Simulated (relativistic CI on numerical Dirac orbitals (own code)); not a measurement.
# Np XLII: q coefficients

Calculated at this level of theory: Dirac-Coulomb-Breit CI, KLI orbitals optimised for each configuration, derivatives by finite differences, unscaled Slater integrals, QED left out (own radial code, finite nucleus).

CI space (outside the closed core [Kr] 4d10): 4f⁶, 4f⁵5s, 4f⁴5s². Levels of other configurations are missing.

With x = (α/α₀)² − 1 an excitation energy changes as ω = ω₀ + qx; K = 2q/ω₀ is the relative enhancement. Terms are leading LS components, so labels can repeat.

Lowest level 4f⁶ ⁵D0.

```
   Level  ω₀ (cm⁻¹)  q (cm⁻¹)     K
 4f⁶ ⁵D1      79981    109500  2.74
 4f⁶ ⁷F2     126915    146100   2.3
 4f⁶ ³H6     143970    103900  1.44
 4f⁶ ⁷F3     152177    149700  1.97
 4f⁶ ⁷F4     168861    151800   1.8
 4f⁶ ⁵G5     174514    144700  1.66
 4f⁶ ⁷F0     185064    212500   2.3
 4f⁶ ³F2     211397    174100  1.65
 4f⁶ ⁵G6     216890    214400  1.98
 4f⁶ ⁷F3     226731    195200  1.72
 4f⁶ ⁷F1     231067    232100  2.01
 4f⁶ ⁷F4     241523    204400  1.69
 4f⁶ ⁵L7     243992    205500  1.68
 4f⁶ ⁷F5     246285    212800  1.73
 4f⁶ ⁵D2     259704    226500  1.74
4f⁶ ³M10     261797    200200  1.53
 4f⁶ ³H5     264235    198700   1.5
 4f⁶ ⁵L8     267400    210000  1.57
 4f⁶ ³F3     272732    219200  1.61
 4f⁶ ⁵H4     274483    218200  1.59
 4f⁶ ⁵G2     280095    215500  1.54
 4f⁶ ⁵H6     280713    236100  1.68
 4f⁶ ⁵L9     283140    215900  1.52
```

At this charge energies of transitions that change n are usually good to better than 1 %, and those within a shell (Δn = 0) to a few per cent.
